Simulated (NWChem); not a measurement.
# C4H4O2; SMILES O=C[C@@H]1C=CO1

```xyz
10

O     -0.0731     2.3730     0.0228
C     -0.2608     1.2290    -0.3317
C     -0.0693     0.0174     0.5648
C      1.0974    -0.8289     0.0923
C      0.1594    -1.7235    -0.3089
O     -0.9744    -1.0619     0.1290
H     -0.5517     0.9416    -1.3872
H     -0.1876     0.2529     1.6414
H      2.1818    -0.7016     0.0379
H      0.0820    -2.6959    -0.8185
```
Atoms are numbered in this order, from 1.

Level: PBE-D3(BJ)/def2-SVP (NWChem), optimised geometry, unscaled harmonic frequencies. 

Q: List the harmonic frequencies with IR intensities, and the thermochemistry.

A: 
| frequency (cm⁻¹) | IR intensity (km/mol) |
|---|---|
| 108 | 5.5 |
| 185 | 0.5 |
| 335 | 7.5 |
| 471 | 7.3 |
| 536 | 67.7 |
| 670 | 33.1 |
| 855 | 13.8 |
| 875 | 32.4 |
| 899 | 1.9 |
| 939 | 3.6 |
| 954 | 9.6 |
| 1029 | 54.7 |
| 1063 | 11.4 |
| 1119 | 15.1 |
| 1137 | 1.6 |
| 1205 | 2.6 |
| 1263 | 9.3 |
| 1338 | 1.7 |
| 1570 | 19.0 |
| 1791 | 248.3 |
| 2810 | 77.1 |
| 3052 | 6.2 |
| 3153 | 3.7 |
| 3233 | 2.4 |

zero-point energy: 43.7 kcal/mol
thermal correction to the enthalpy at 298.15 K (with zero-point energy): 47.8 kcal/mol
heat capacity Cv: 19.0 cal/(mol K)
entropy at 298.15 K and 1 atm (symmetry number 1): 74.7 cal/(mol K)
dipole moment: 2.43 D

Rigid rotor and harmonic oscillator.
